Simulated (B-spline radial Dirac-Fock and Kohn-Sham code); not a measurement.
**Bh⁹³⁺: scattering cross sections and density moments**

System: the Bh⁹³⁺ ion, 1s2 2s2 2p6 3s2 3p2 (predicted ground configuration).

Model: Dirac-Fock orbitals of the configuration average with a finite nucleus. Program: a radial atomic solver.

```
Sum of ⟨r⟩                          : 0.8060 bohr
Sum of ⟨r²⟩                         : 0.07589 bohr²
Sum of ⟨1/r⟩                        : 680.50 per bohr
Langevin diamagnetic susceptibility : -0.0601 × 10⁻⁶ cm³/mol
Lamb shielding (α²/3)Σ⟨1/r⟩         : 12080 ppm
```

Coherent scattering is the Thomson cross section weighted by f₀², without anomalous dispersion; incoherent scattering is Klein-Nishina weighted by S. The Lamb formula is the non-relativistic shielding expression. Electron correlation is left out. A dash stands where the photon energy is too low for the impulse approximation behind that column.

```
hν (keV)  coherent (b)  incoherent (b)  incoherent per electron (b)
       1         130.4               –                            –
       2         130.3               –                            –
       5         129.5               –                            –
  8.0478         128.2               –                            –
      20         118.2               –                            –
     100         43.30           2.956                        0.211
     500         4.087           3.401                        0.243
    1000         1.198           2.733                        0.195
```

Incoherent scattering overtakes coherent scattering between 500 and 1000 keV.

Values without a named source are computed, but for edge energies of neutral atoms, which are taken from tables.
